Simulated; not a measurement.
Values are calculated unless marked as measured or tabulated.
All-electron atom: Bh IV in [Hg] 5f14 6p4 6d4 7d2 (not the ground configuration).

Code: a radial shooting solver on a logarithmic mesh with Libxc functionals. Model: scalar-relativistic Kohn-Sham, B86b exchange with PBE correlation, spin-polarised, spherical densities, finite nucleus; open shells are filled with parallel spins first (spin-orbit coupling, left out, can overturn this in heavy ions); Fermi nuclear charge, rms radius 5.97 fm (estimated from 0.836 A^(1/3) + 0.57 fm).

Energy parts (eV):
total: -1128608.08
kinetic: 1439462.93
electron-nucleus: -2954451.66
Hartree: 403413.56
exchange-correlation: -17032.91

Orbitals (lengths in bohr, moments of r in powers of bohr; r(max) is where P^2 peaks; r(90%) holds 90 % of the orbital's charge):
orbital  occ.  eigenvalue (eV)  r(90%)    r(max)      <r>
1s up       1        -169924.3  0.0202  0.005939  0.01069
1s down     1        -169924.2  0.0202  0.005939  0.01069
2s up       1        -33866.53  0.0707   0.03747  0.04483
2s down     1        -33866.29  0.0707   0.03747  0.04483
2p up       3        -26259.33  0.0725   0.03389  0.04411
2p down     3        -26259.07  0.0725   0.03389  0.04411
3s up       1        -8987.526   0.172    0.1077   0.1165
3s down     1        -8987.397   0.172    0.1077   0.1165
3p up       3        -6942.481   0.187    0.1147   0.1247
3p down     3        -6942.348   0.187    0.1147   0.1247
3d up       5        -5575.472   0.177   0.09467   0.1146
3d down     5        -5575.285   0.177   0.09467   0.1146
4s up       1        -2527.688   0.356    0.2386   0.2489
4s down     1        -2527.434   0.356    0.2386   0.2489
4p up       3        -1864.441   0.397    0.2632   0.2757
4p down     3        -1864.197   0.397    0.2632   0.2757
4d up       5        -1343.534   0.419    0.2657   0.2846
4d down     5        -1343.258   0.419    0.2657   0.2846
4f up       7        -841.4236   0.415    0.2251   0.2720
4f down     7        -841.1620   0.415    0.2251   0.2719
5s up       1        -654.9088   0.698    0.4790   0.4966
5s down     1        -654.3196   0.699    0.4790   0.4966
5p up       3        -437.5913   0.807    0.5430   0.5696
5p down     3        -437.0827   0.807    0.5431   0.5695
5d up       5        -252.6497   0.938    0.6001   0.6489
5d down     5        -252.0513   0.935    0.6002   0.6477
6s up       1        -144.2475    1.47    0.9743    1.045
6s down     1        -141.2345    1.46    0.9681    1.036
6p up       3         -89.1881    1.83     1.178    1.288
6p down     1         -84.7275    1.82     1.167    1.279
5f up       7         -83.0650    1.26    0.6855   0.8230
5f down     7         -81.6135    1.24    0.6835   0.8118
6d up       4         -44.3371    2.49     1.514    1.720
6d down     0         -39.4986    2.54     1.514    1.741
7d up       2         -16.7635    5.60     3.810    4.009

The highest occupied level is 7d up at -16.764 eV. The configuration is held as typed, so some empty levels lie below it. The density falls to 0.001 e/bohr^3 at r = 5.24 bohr. The electron density at the nucleus is 2.568e+07 e/bohr^3 (large components only). The spin density at the nucleus is -247.7 e/bohr^3 (1s -15.1, 2s -4.9, 3s 10.4, 4s 9.0, 5s 10.2, 6s -257.3). Summed over all electrons, <r^2> = 80.24 bohr^2, which gives a Langevin (diamagnetic) susceptibility term of -63.6 x 10^-6 cm^3/mol.

The calculation behind this needed 0.5 s of wall time on one thread (processor not recorded).
